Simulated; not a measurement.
Results of a calculation; reference values are marked as such.
Pa+, configuration [Rn] 5f2 7s2.

Level of theory: Dirac Kohn-Sham, PBE, spin-unpolarised, spherical densities, finite nucleus; open shells fill j = l - 1/2 first; Fermi nuclear charge, rms radius 5.6995 fm (a radial shooting solver on a logarithmic mesh with Libxc functionals).

Energy parts (eV):
| part | energy |
|---|---|
| total | -742495.97 |
| kinetic | 902877.50 |
| electron-nucleus | -1909640.00 |
| Hartree | 277019.81 |
| exchange-correlation | -12753.28 |

Orbitals (lengths in bohr, moments of r in powers of bohr; r(90%) holds 90 % of the orbital's charge):
[
 {"orbital": "1s1/2", "occ.": "2", "eigenvalue (eV)": "-112635.8", "r(90%)": "0.0257", "<r^2>": "0.0002703", "small-component weight": "1.24e-01"},
 {"orbital": "2s1/2", "occ.": "2", "eigenvalue (eV)": "-20955.85", "r(90%)": "0.0909", "<r^2>": "0.003988", "small-component weight": "2.92e-02"},
 {"orbital": "2p1/2", "occ.": "2", "eigenvalue (eV)": "-20219.51", "r(90%)": "0.0788", "<r^2>": "0.002751", "small-component weight": "2.93e-02"},
 {"orbital": "2p3/2", "occ.": "4", "eigenvalue (eV)": "-16594.55", "r(90%)": "0.0922", "<r^2>": "0.003918", "small-component weight": "2.49e-02"},
 {"orbital": "3s1/2", "occ.": "2", "eigenvalue (eV)": "-5274.492", "r(90%)": "0.221", "<r^2>": "0.02579", "small-component weight": "1.00e-02"},
 {"orbital": "3p1/2", "occ.": "2", "eigenvalue (eV)": "-4935.431", "r(90%)": "0.213", "<r^2>": "0.02317", "small-component weight": "9.96e-03"},
 {"orbital": "3p3/2", "occ.": "4", "eigenvalue (eV)": "-4102.727", "r(90%)": "0.238", "<r^2>": "0.02931", "small-component weight": "8.66e-03"},
 {"orbital": "3d3/2", "occ.": "4", "eigenvalue (eV)": "-3556.321", "r(90%)": "0.213", "<r^2>": "0.02203", "small-component weight": "8.56e-03"},
 {"orbital": "3d5/2", "occ.": "6", "eigenvalue (eV)": "-3386.341", "r(90%)": "0.220", "<r^2>": "0.02367", "small-component weight": "8.23e-03"},
 {"orbital": "4s1/2", "occ.": "2", "eigenvalue (eV)": "-1338.638", "r(90%)": "0.467", "<r^2>": "0.1200", "small-component weight": "3.61e-03"},
 {"orbital": "4p1/2", "occ.": "2", "eigenvalue (eV)": "-1185.544", "r(90%)": "0.470", "<r^2>": "0.1198", "small-component weight": "3.51e-03"},
 {"orbital": "4p3/2", "occ.": "4", "eigenvalue (eV)": "-969.7123", "r(90%)": "0.521", "<r^2>": "0.1476", "small-component weight": "3.01e-03"},
 {"orbital": "4d3/2", "occ.": "4", "eigenvalue (eV)": "-723.2858", "r(90%)": "0.531", "<r^2>": "0.1476", "small-component weight": "2.80e-03"},
 {"orbital": "4d5/2", "occ.": "6", "eigenvalue (eV)": "-683.4580", "r(90%)": "0.546", "<r^2>": "0.1566", "small-component weight": "2.68e-03"},
 {"orbital": "4f5/2", "occ.": "6", "eigenvalue (eV)": "-359.9456", "r(90%)": "0.559", "<r^2>": "0.1518", "small-component weight": "2.34e-03"},
 {"orbital": "4f7/2", "occ.": "8", "eigenvalue (eV)": "-349.6797", "r(90%)": "0.567", "<r^2>": "0.1563", "small-component weight": "2.29e-03"},
 {"orbital": "5s1/2", "occ.": "2", "eigenvalue (eV)": "-299.8036", "r(90%)": "0.965", "<r^2>": "0.5218", "small-component weight": "1.14e-03"},
 {"orbital": "5p1/2", "occ.": "2", "eigenvalue (eV)": "-240.8537", "r(90%)": "1.01", "<r^2>": "0.5691", "small-component weight": "1.05e-03"},
 {"orbital": "5p3/2", "occ.": "4", "eigenvalue (eV)": "-190.6783", "r(90%)": "1.13", "<r^2>": "0.7024", "small-component weight": "8.80e-04"},
 {"orbital": "5d3/2", "occ.": "4", "eigenvalue (eV)": "-104.0955", "r(90%)": "1.30", "<r^2>": "0.9038", "small-component weight": "6.91e-04"},
 {"orbital": "5d5/2", "occ.": "6", "eigenvalue (eV)": "-96.6986", "r(90%)": "1.34", "<r^2>": "0.9626", "small-component weight": "6.54e-04"},
 {"orbital": "6s1/2", "occ.": "2", "eigenvalue (eV)": "-52.5105", "r(90%)": "2.15", "<r^2>": "2.551", "small-component weight": "2.76e-04"},
 {"orbital": "6p1/2", "occ.": "2", "eigenvalue (eV)": "-35.6188", "r(90%)": "2.43", "<r^2>": "3.210", "small-component weight": "2.20e-04"},
 {"orbital": "6p3/2", "occ.": "4", "eigenvalue (eV)": "-27.3848", "r(90%)": "2.77", "<r^2>": "4.144", "small-component weight": "1.71e-04"},
 {"orbital": "7s1/2", "occ.": "2", "eigenvalue (eV)": "-9.7108", "r(90%)": "5.39", "<r^2>": "15.86", "small-component weight": "4.50e-05"},
 {"orbital": "5f5/2", "occ.": "2", "eigenvalue (eV)": "-9.6732", "r(90%)": "2.52", "<r^2>": "2.960", "small-component weight": "2.66e-04"},
 {"orbital": "5f7/2", "occ.": "0", "eigenvalue (eV)": "-8.9575", "r(90%)": "2.62", "<r^2>": "3.165", "small-component weight": "2.53e-04"}
]

The highest occupied level is 5f5/2 at -9.673 eV. The electron density at the nucleus is 5.723e+06 e/bohr^3. The density falls to 0.001 e/bohr^3 at r = 5.04 bohr. Summed over all electrons, <r^2> = 85.36 bohr^2, which gives a Langevin (diamagnetic) susceptibility term of -67.6 x 10^-6 cm^3/mol.

Time and hardware: the calculation behind this took 0.19 s (wall time) on one thread (processor not recorded).
